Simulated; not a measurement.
The gradient vanishes at this geometry of [SbCl3]+.

```xyz
4

Sb     0.0000     0.0000     0.6106
Cl    -1.8557    -1.0090    -0.2036
Cl     0.0540     2.1116    -0.2036
Cl     1.8017    -1.1025    -0.2036
```
Charge +1, spin multiplicity 2.

Question: Is this stationary point a minimum or a saddle point for PBE0/def2-TZVP with def2 ECPs, unrestricted? Give the evidence from the Hessian.

Answer: Minimum. Harmonic wavenumbers (cm⁻¹): 111, 111, 130, 386, 412, 412. At this point <S²> = 0.76. Spin–orbit coupling is left out, which matters for heavy atoms.
